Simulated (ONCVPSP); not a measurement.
Scattering properties, ONCV potential for Os (Z = 76)

ONCVPSP 4.0.1 input, shortened (lines: element, Z, core and valence counts, functional; n l f; lmax; l rc ep ncon nbas qcut; lloc lpopt rc5 dvloc0; l nproj debl; icmod fcfact rcfact), PBEsol, fully relativistic:

```
  Os 76.00   12    2  -116133      upf
    1    0    2.00
    2    0    2.00
    2    1    6.00
    3    0    2.00
    3    1    6.00
    3    2   10.00
    4    0    2.00
    4    1    6.00
    4    2   10.00
    4    3   14.00
    5    0    2.00
    5    1    6.00
    5    2    6.00
    6    0    2.00
    2
    0    2.40    0.00    4    7    2.20
    1    2.50    0.39    4    8    3.60
    2    1.50    0.00    4    7    5.60
    4    5    1.30   -1.00
    0    2    0.60
    1    2    1.60
    2    2    2.40
    1    0.65    0.00
```

Open shells are filled in proportion to 2j + 1.

In the p channel the program set the typed energies aside and used 0.050, 1.650 Ha (j = l + 1/2; the other j can differ).

The phase is arctan(r·R′/R) of the radial function R(r), unwrapped; energies in Ha, scanned from -2 to 5 Ha. A pole is an energy at which the radial function vanishes at the test radius. The pseudo phase is shifted by a multiple of π to meet the all-electron one at the reference energy, and phase errors are pseudo minus all-electron; the curves can meet again beyond the range given. Levels narrower than the energy grid can be missing from the lists of poles. n/a: not evaluated, since a narrow level or a reset projector energy made the automatic matching unsafe.

```
channel  radius (bohr)  reference energy (Ha)  poles, all-electron  poles, pseudo  unbroken range about the reference energy with phases within 0.05 rad  phase error 1 Ha above the reference energy (rad)
      s           2.43                  -0.23                 1.33     1.31, 2.90                                                              below 2.1                                             -0.000
   p3/2           2.53                   0.05          -1.70, 2.08    -0.96, 2.09                                                            -0.7 to 3.5                                             +0.001
   p1/2           2.53                   0.05                 1.73     1.73, 4.67                                                                    n/a                                                n/a
   d5/2           1.52                  -0.22                 2.43           2.43                                                        the whole range                                             -0.000
   d3/2           1.52                  -0.25                 2.24           2.24                                                        the whole range                                             -0.000
```

Note: ghosts flagged at negative energy: s at -142.6 eV, p3/2 at -26.9 eV, p1/2 at -26.8 eV (a further GHOST(-) flag falls on a real empty level of the atom); GHOST(+) flagged for s at 69.1 eV, p3/2 at 296.2 eV. A true bound ghost makes a file unfit for plane-wave use.

Phases in the d3/2 channel:

```
E (Ha)  all-electron  pseudo
 -1.98         0.811   0.810
 -1.80         0.714   0.713
 -1.62         0.589   0.589
 -1.44         0.429   0.429
 -1.26         0.229   0.229
 -1.08        -0.008  -0.008
 -0.90        -0.262  -0.263
 -0.72        -0.504  -0.504
 -0.54        -0.712  -0.712
 -0.36        -0.878  -0.878
 -0.18        -1.009  -1.009
  0.00        -1.111  -1.111
  0.18        -1.192  -1.192
  0.36        -1.257  -1.257
  0.54        -1.311  -1.311
  0.72        -1.356  -1.356
  0.90        -1.394  -1.394
  1.08        -1.427  -1.427
  1.26        -1.455  -1.456
  1.44        -1.481  -1.481
  1.62        -1.504  -1.504
  1.80        -1.525  -1.525
  1.98        -1.545  -1.545
  2.16        -1.563  -1.563
  2.34        -1.580  -1.580
  2.52        -1.597  -1.597
  2.70        -1.613  -1.613
  2.88        -1.629  -1.629
  3.06        -1.644  -1.644
  3.24        -1.660  -1.660
  3.42        -1.676  -1.676
  3.60        -1.692  -1.692
  3.78        -1.709  -1.709
  3.96        -1.726  -1.727
  4.14        -1.745  -1.746
  4.32        -1.765  -1.766
  4.50        -1.787  -1.789
  4.68        -1.812  -1.813
  4.86        -1.839  -1.841
```

The ONCVPSP run behind this took 8.3 s of wall time on one thread (processor not recorded).
